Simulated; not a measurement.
Gas-phase electronic energies from the program, PBE0-D4/def2-TZVP geometries. CCSD(T)/CBS is the MP2 limit (def2-TZVPP, def2-QZVPP) plus CCSD(T) − MP2 in def2-TZVPP, frozen cores. DFT in def2-TZVPP. Each species was taken in one conformer, which may not be the lowest.

Reaction (ligand exchange at the Si–O bond): `O[SiH2]O[SiH2]F` + `CN[SiH](O)O` → `CN([SiH2]F)[SiH](O)O` + `O[SiH2]O`

| species | ωB97X-V energy (Eh) |
| --- | --- |
| `O[SiH2]O[SiH2]F` | -832.45299 |
| `CN[SiH](O)O` | -537.13559 |
| `CN([SiH2]F)[SiH](O)O` | -927.14579 |
| `O[SiH2]O` | -442.42293 |

(1) Work out ΔE.

Largest T1 diagnostic among the species: 0.012.

Results:

(1) ΔE = (-927.14579) + (-442.42293) − (-832.45299) − (-537.13559) = 0.01986 Eh = +52.1 kJ/mol. CCSD(T)/CBS gives +53.5 kJ/mol.

From PBE to PBE0 (25 % exact exchange), in def2-TZVPP and without D4, ΔE moves by +4.2 kJ/mol. In def2-TZVPP, CCSD(T) changes the Hartree–Fock value by −26.9 kJ/mol (the triples alone add −4.6 kJ/mol) and MP2 changes it by −28.1 kJ/mol. The D4 term adds −8.6 kJ/mol with B3LYP and −4.6 kJ/mol with PBE0; it sums over pairs of atoms, weighted by their polarisabilities, and B3LYP, whose exchange is more repulsive, gets the larger term.

B3LYP here is the variant with VWN-RPA as its local correlation; programs differ in this.

Wall times of runs on species here: CCSD(T)/def2-TZVPP single point (4 runs), 11 s to 3.7 min each. They ran on 2 to 4 threads of AMD EPYC 7R13 or Arm Neoverse V1, plus one NVIDIA H100 GPU for one of the runs. Shared hosts and GPUs; development build.
